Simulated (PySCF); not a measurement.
One of the candidates below gave these computed data.

All candidates are C8H8O2.

* 1H NMR: chemical shifts (computed TMS as zero) by class: 9.76 (1 H), 7.99 (2 H), 6.98 (2 H), 3.75 (3 H) ppm [GIAO PBE0/pcSseg-1]
* Rotational structure: rotational constants A, B, C: 4.163, 0.721, 0.617 GHz [PBE0-D3(BJ)/def2-SVP]
* Polarisability: 107.7 au [B3LYP/def2-SVPD]
* UV, first state: lowest singlet excitation: 3.79 eV (327 nm, f = 0.000) [TDDFT B3LYP/def2-SVPD]
* NMR, other nuclei: isotropic shieldings of nuclei other than C and H, by class: -307 (1 O), 217 (1 O) ppm [GIAO PBE0/pcSseg-1]
* 13C NMR: chemical shifts (computed TMS as zero) by class: 191.5 (1 C), 168.9 (1 C), 138.1 (2 C), 132.9 (1 C), 117.3 (2 C), 54.4 (1 C) ppm [GIAO PBE0/pcSseg-1]
* Triplet: lowest triplet excitation (Tamm–Dancoff): 3.30 eV [TDA B3LYP/def2-SVPD]
* Valence photoelectron: vertical ionisation energy: 8.63 eV [ΔSCF B3LYP/def2-SVPD]

The electronic properties come from PySCF, for the isolated species, density fitting. Levels stand in brackets. Isolated species at its PBE0-D3(BJ)/def2-SVP geometry (one conformer only). NMR values are class means; diastereotopic atoms form classes of their own.

Problem. Which candidate is it?
A. `Cc1ccccc1C(=O)O`
B. `O=C(O)C1=CC=CCC=C1`
C. `COc1ccc(C=O)cc1`

Solution. C. It is `COc1ccc(C=O)cc1`. Numbering: `[CH3:1][O:2][c:3]1[cH:4][cH:5][c:6]([CH:7]=[O:8])[cH:9][cH:10]1`. Its formula, C8H8O2, gives 5 degrees of unsaturation: 1 ring and 4 π bonds in the structure found (Kekulé form). 8 carbons fall into 6 classes; from least to most shielded: aldehyde carbon [C7] (191.5 ppm), aromatic carbon bearing oxygen [C3] (168.9 ppm), aromatic CH carbon [C5/C9] (138.1 ppm, 2 C, up to 4.4 ppm apart in this geometry), substituted aromatic carbon [C6] (132.9 ppm), aromatic CH carbon [C4/C10] (117.3 ppm, 2 C, up to 9.7 ppm apart in this geometry), methoxy carbon [C1] (54.4 ppm). Hydrogen classes from least to most shielded: 1 H on an aldehyde carbon, C7 (9.76 ppm), 2 H on 2 aromatic CH carbons, C5/C9 (7.99 ppm, a mean of values up to 0.8 ppm apart in this geometry), 2 H on 2 aromatic CH carbons, C4/C10 (6.98 ppm), 3 H on a methoxy carbon, C1 (3.75 ppm, a mean of values up to 0.6 ppm apart in this geometry). The other shieldings belong to: -307 ppm, aldehyde oxygen [O8]; 217 ppm, aryl ether oxygen [O2]. S1 is mainly HOMO−1→LUMO (weight 0.97); the largest Löwdin shares of the orbital it empties are 0.63 on the aldehyde oxygen, 0.16 on the aldehyde carbon, 0.09 on the formyl hydrogen and 0.08 on the substituted aromatic carbon, of the orbital it fills 0.22 on the aldehyde carbon, 0.20 on the aldehyde oxygen, 0.12 on an aromatic CH carbon and 0.11 on the aromatic carbon bearing oxygen. The first electron is taken from the HOMO, whose largest Löwdin shares are 0.19 on the aryl ether oxygen, 0.18 on the substituted aromatic carbon, 0.13 on the aromatic carbon bearing oxygen and 0.12 on an aromatic CH carbon. The optimised geometry has point group Cs and is an asymmetric top.

The others, at the same levels:
- `Cc1ccccc1C(=O)O` fails: its computed lowest singlet excitation is 4.72 eV (263 nm, f = 0.041) (against 3.79 eV), vertical ionisation energy is 9.09 eV (against 8.63 eV) and lowest triplet excitation (Tamm–Dancoff) is 3.76 eV (against 3.30 eV).
- `O=C(O)C1=CC=CCC=C1` fails: its computed lowest singlet excitation is 4.05 eV (306 nm, f = 0.098) (against 3.79 eV), static isotropic polarisability is 104.3 au (against 107.7 au) and rotational constant A is 2.807 GHz (against 4.163 GHz).

Each candidate is one conformer, not necessarily the lowest. The conformers computed, where there is a choice (atom-mapped SMILES and torsion angles):
- `[CH3:1][O:2][c:3]1[cH:4][cH:5][c:6]([CH:7]=[O:8])[cH:9][cH:10]1`: C1–O2–C3–C4 -1°, C5–C6–C7–O8 0°
- `[CH3:1][c:2]1[cH:3][cH:4][cH:5][cH:6][c:7]1[C:8](=[O:9])[OH:10]`: C6–C7–C8–O9 180°, H–O10–C8–C7 180°
- `[O:1]=[C:2]([OH:3])[C:4]1=[CH:5][CH:6]=[CH:7][CH2:8][CH:9]=[CH:10]1`: O1–C2–C4–C5 8°, H–O3–C2–O1 0°

Wall-clock times with 18 atoms in the input: PBE0/pcSseg-1 NMR shielding, 53 s; PBE0-D3(BJ)/def2-SVP geometry optimisation (2 runs), 85 s to 2.7 min each; TDDFT B3LYP/def2-SVPD (3 runs), 88 s to 14 min each. They ran on one thread (processor not recorded). Each time covers all that its run computed.
